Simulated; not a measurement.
Correlation energies from several functionals, in hartree. Species: Sb [Kr] 4d10 5s2 5p3; P [Ne] 3s2 3p3; Te4+ [Kr] 4d10 5s2; Cr+ [Ar] 3d5. Calculated with a radial shooting solver on a logarithmic mesh with Libxc functionals: non-relativistic Kohn-Sham, PBE, spin-polarised, spherical densities, point nucleus. Every spin shell is full or empty, so the densities are truly spherical. Functionals are evaluated on that one density, not self-consistently.

functional       Sb         P     Te4+       Cr+
PW92        -4.8336   -1.1127  -4.7786   -1.9208
PZ          -4.8305   -1.1079  -4.7778   -1.9105
PBE         -2.7024  -0.52490  -2.6454  -0.97730
PBEsol      -3.0585  -0.61603  -2.9927   -1.1263
LYP         -2.5542  -0.56727  -2.5132   -1.0069
AM05        -4.5055   -1.0070  -4.4560   -1.7608
OP (B88)    -2.4749  -0.54324  -2.4460  -0.96900
TPSS        -2.7029  -0.53001  -2.6481  -0.97965
revTPSS     -2.7364  -0.54490  -2.6768  -0.99751

Time and hardware: 4 timed runs behind this needed 0.2 to 0.32 s of wall time each, on one thread (processor not recorded).
